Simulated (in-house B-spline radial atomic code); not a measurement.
Rn⁶⁺: [Xe] (4f5/2)6 (4f7/2)7 5d10 6s2 6p1 (with a hole in an inner shell)

Computed with a B-spline radial code for spherical atoms: Dirac-Hartree-Fock, average of the jj configuration, Fermi nucleus of rms radius 5.6915 fm.

Effective charges: Z_r = [3n² - l(l+1)]/(2<r>) from the radius, Z_e = n√(-2ε) from the energy, and Slater's rules. Values are occupation-weighted means over j. An effective charge above Z reflects the relativistic contraction of the inner shells.

```json
{"shell": "1s", "electrons": "2", "ε (eV)": "-99177", "<r> (bohr)": "0.01504", "Z_r": "99.71", "Z_e": "85.38", "Slater": "85.70"}
{"shell": "2s", "electrons": "2", "ε (eV)": "-18298", "<r> (bohr)": "0.0625", "Z_r": "96.00", "Z_e": "73.34", "Slater": "81.85"}
{"shell": "2p", "electrons": "6", "ε (eV)": "-15741", "<r> (bohr)": "0.05736", "Z_r": "87.17", "Z_e": "68.03", "Slater": "81.85"}
{"shell": "3s", "electrons": "2", "ε (eV)": "-4640.5", "<r> (bohr)": "0.1623", "Z_r": "83.17", "Z_e": "55.40", "Slater": "74.75"}
{"shell": "3p", "electrons": "6", "ε (eV)": "-3895.2", "<r> (bohr)": "0.1645", "Z_r": "75.98", "Z_e": "50.76", "Slater": "74.75"}
{"shell": "3d", "electrons": "10", "ε (eV)": "-3085", "<r> (bohr)": "0.1507", "Z_r": "69.69", "Z_e": "45.17", "Slater": "64.85"}
{"shell": "4s", "electrons": "2", "ε (eV)": "-1220.4", "<r> (bohr)": "0.3553", "Z_r": "67.55", "Z_e": "37.88", "Slater": "58.25"}
{"shell": "4p", "electrons": "6", "ε (eV)": "-968.15", "<r> (bohr)": "0.3775", "Z_r": "60.93", "Z_e": "33.74", "Slater": "58.25"}
{"shell": "4d", "electrons": "10", "ε (eV)": "-662.12", "<r> (bohr)": "0.3953", "Z_r": "53.12", "Z_e": "27.90", "Slater": "46.85"}
{"shell": "4f", "electrons": "13", "ε (eV)": "-341.45", "<r> (bohr)": "0.4007", "Z_r": "44.92", "Z_e": "20.04", "Slater": "35.80"}
{"shell": "5s", "electrons": "2", "ε (eV)": "-312.43", "<r> (bohr)": "0.765", "Z_r": "49.02", "Z_e": "23.96", "Slater": "29.20"}
{"shell": "5p", "electrons": "6", "ε (eV)": "-233.55", "<r> (bohr)": "0.8546", "Z_r": "42.71", "Z_e": "20.72", "Slater": "29.20"}
{"shell": "5d", "electrons": "10", "ε (eV)": "-134.91", "<r> (bohr)": "1.023", "Z_r": "33.72", "Z_e": "15.74", "Slater": "15.85"}
{"shell": "6s", "electrons": "2", "ε (eV)": "-93.411", "<r> (bohr)": "1.665", "Z_r": "32.43", "Z_e": "15.72", "Slater": "11.00"}
{"shell": "6p", "electrons": "1", "ε (eV)": "-74.909", "<r> (bohr)": "1.926", "Z_r": "27.52", "Z_e": "14.08", "Slater": "11.00"}
```

The least bound orbital is 6p3/2 at -72.73 eV, and it is also the most diffuse (<r> = 1.976 bohr). The part-filled 4f shell lies below the filled 6s shell in orbital energy.

For the 1s electron the small component carries 10.9 % of the norm, the zero-frequency Breit interaction raises the level by 404.2 eV, self-energy by 267.8 eV, and vacuum polarisation lowers it by 60.72 eV.

Timing: the run behind this needed 1.4 s (wall time) on one thread (processor not recorded).
